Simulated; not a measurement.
Results at the PBE0-D4/def2-TZVP geometry: HOMO energy (B3LYP/def2-TZVPP) -7.34 eV; size of the dipole moment (PBE/def2-TZVPP) 0.21 D; HOMO–LUMO gap (PBE0/def2-TZVPP) 6.48 eV.

Each molecule was computed in one conformer, which needn't be the lowest.

**Question.** Which molecule gave them?
A. `N#CB(N)O`
B. `FC1N=C=N1`
C. `ClCCI`
D. `F/C=C/[SiH3]`

**Answer.** C. The others give `N#CB(N)O`: -8.33, 3.18, 7.84; `FC1N=C=N1`: -8.23, 2.46, 6.14; `F/C=C/[SiH3]`: -7.64, 0.48, 7.57.

B3LYP here is the variant with VWN-RPA as its local correlation; programs differ in this.

Wall times of runs on species here: PBE0-D4/def2-TZVP vibrational analysis (3 runs), 72 s to 2.1 min each. They ran on 2 threads of Arm Neoverse V1. Shared hosts; development build.
